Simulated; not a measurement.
Values are calculated unless marked as measured or tabulated.
Ionisation of the polonium ion Po29+, [Kr] 4d10 4f9, to Po30+, [Kr] 4d10 4f8, under several functionals. Scalar-relativistic Kohn-Sham, spin-unpolarised, spherical densities, finite nucleus; a radial shooting solver on a logarithmic mesh with Libxc functionals.

functional,E(Po29+) (hartree),Exc (hartree),IE (eV),-e(HOMO) (eV),<r> HOMO (bohr),IE error (eV)
SOGGA,-21776.6694,-359.7976,1057.7,1029.5,0.3799,-2.3
PBEsol,-21777.1775,-360.3075,1057.9,1029.7,0.3798,-2.1
exchange-only PBE,-21779.4290,-362.5062,1055.8,1027.6,0.3801,-4.2
PW91,-21784.7875,-367.8824,1058.2,1029.9,0.3799,-1.8
exchange-only r2SCAN,-21781.9221,-363.0206,1056.2,1028.0,0.3801,-3.8
exchange-only B88,-21781.0530,-364.1295,1055.9,1027.7,0.3800,-4.1
BLYP,-21784.2117,-367.2920,1057.6,1029.3,0.3800,-2.4
"LDA (Slater exchange, VWN5 correlation)",-21770.8364,-353.9855,1058.3,1030.1,0.3798,-1.7

NIST Atomic Spectra Database: 1060 eV (theoretical). Closest: LDA (Slater exchange, VWN5 correlation). The Delta-SCF values span 2.46 eV, the total energies 13.95 hartree. The highest occupied level is 4f. Spin polarisation and multiplet splitting are left out, so open shells lie too high by an amount that depends on their filling. Spin-orbit splitting is averaged out at the scalar-relativistic level.

Beside tabulated values, note that spin-unpolarised runs miss the spin-polarisation part of the exchange energy of open shells, and scalar-relativistic runs lack spin-orbit coupling.

Timing: 16 timed runs behind this took 0.11 to 0.15 s of wall time each (median 0.14 s), on one thread (processor not recorded).
